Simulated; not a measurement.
# C2H3AlF2 (SMILES C=[CH][Al]([F])[F]): the vertical energy of the triplet above the singlet, rung by rung

The species is C2H3AlF2 (8 atoms), meant as a singlet with charge 0. SMILES: `C=[CH][Al]([F])[F]`. The coordinates come from a PBE0-D4/def2-TZVP relaxation.

Quantity: the vertical energy of the triplet above the singlet, in eV. The values are calculated.

| level | kind | program | value (eV) | CPU time (all runs) |
| --- | --- | --- | --- | --- |
| HF/def2-SVP | Hartree–Fock | unnamed code | 3.22 | 3 s |
| SVWN5/def2-SVP | LDA | unnamed code | 4.55 | 4.7 s |
| PBE/def2-SVP | GGA | unnamed code | 4.26 | 7.3 s |
| BHLYP/def2-SVP | global hybrid | unnamed code | 3.99 | 8.8 s |
| r2SCAN0/def2-SVP | hybrid meta-GGA | unnamed code | 3.83 | 15 s |
| wB97X/def2-SVP | range-separated hybrid | unnamed code | 4.24 | 31 s |
| BCCD(T)/def2-SVP | coupled cluster or CI | unnamed code | 4.36 | 62 s |
| CCSD/def2-SVP | coupled cluster or CI | unnamed code | 4.24 | 39 s |

The values span 3.22 to 4.55 eV. Times are those of the runs behind each value, whatever else they computed, on shared processors of several kinds: orders of magnitude only.

Hardware used for the timed runs behind this: one thread of AMD EPYC 9R45 (Zen 5). The hosts were shared with other jobs. The program was a development build.
